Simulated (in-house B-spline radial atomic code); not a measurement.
Ionisation energies along the 29-electron series, configuration [Ar] 3d10 4s1, as differences of self-consistent energies. NIST's values go from ground level to ground level; the uncertainty of those that are theory runs from under 0.1 % in few-electron ions to several per cent in heavy many-electron ones. Computed with an all-electron radial atomic-structure program (B-spline basis): non-relativistic Hartree-Fock, average of the configuration, point nuclei.

For ions that NIST doesn't list, the configuration is carried over from the isoelectronic series.

This level leaves out relativity, spin-orbit splitting included, which matters for heavy ions.

```
  ion  configuration after  ionisation energy (eV)  IE/(q+1)² (eV)  -ε less Coulomb ΔSCF (eV)  tabulated value (eV)    tabulated kind  computed minus tabulated (eV)
Sg77+            [Ar] 3d10                  5992.4         0.98494                    0.16628                  6950  tabulated theory                           -958
Bh78+            [Ar] 3d10                       ?               ?                          ?                     ?  tabulated theory                              ?
Hs79+            [Ar] 3d10                       ?               ?                          ?                     ?  tabulated theory                              ?
Mt80+            [Ar] 3d10                       ?               ?                          ?                     ?  tabulated theory                              ?
Ds81+            [Ar] 3d10                  6580.2         0.97862                    0.16726                  7750  tabulated theory                          -1170
Rg82+            [Ar] 3d10                  6731.5         0.97713                    0.16749                     -                 -                              -
Cn83+            [Ar] 3d10                  6884.4         0.97568                    0.16772                     -                 -                              -
Fl85+            [Ar] 3d10                  7195.3         0.97287                    0.16816                     -                 -                              -
Mc86+            [Ar] 3d10                  7353.4         0.97151                    0.16838                     -                 -                              -
Lv87+            [Ar] 3d10                  7513.1         0.97018                    0.16859                     -                 -                              -
Ts88+            [Ar] 3d10                  7674.5         0.96888                     0.1688                     -                 -                              -
Og89+            [Ar] 3d10                  7837.6         0.96761                      0.169                     -                 -                              -
```

**Question.** Fill in the row of Bh78+.

**Answer.** ionisation energy (eV): 6136.8; IE/(q+1)² (eV): 0.9833; -ε less Coulomb ΔSCF (eV): 0.16653; tabulated value (eV): 7140; computed minus tabulated (eV): -1003.

**Question.** Fill in the row of Hs79+.

**Answer.** ionisation energy (eV): 6282.9; IE/(q+1)² (eV): 0.9817; -ε less Coulomb ΔSCF (eV): 0.16678; tabulated value (eV): 7340; computed minus tabulated (eV): -1057.

**Question.** Fill in the row of Mt80+.

**Answer.** ionisation energy (eV): 6430.7; IE/(q+1)² (eV): 0.98014; -ε less Coulomb ΔSCF (eV): 0.16702; tabulated value (eV): 7550; computed minus tabulated (eV): -1119.

Time and hardware: 24 timed runs behind this took 0.03 to 0.1 s of wall time each (median 0.05 s), on one thread (processor not recorded).
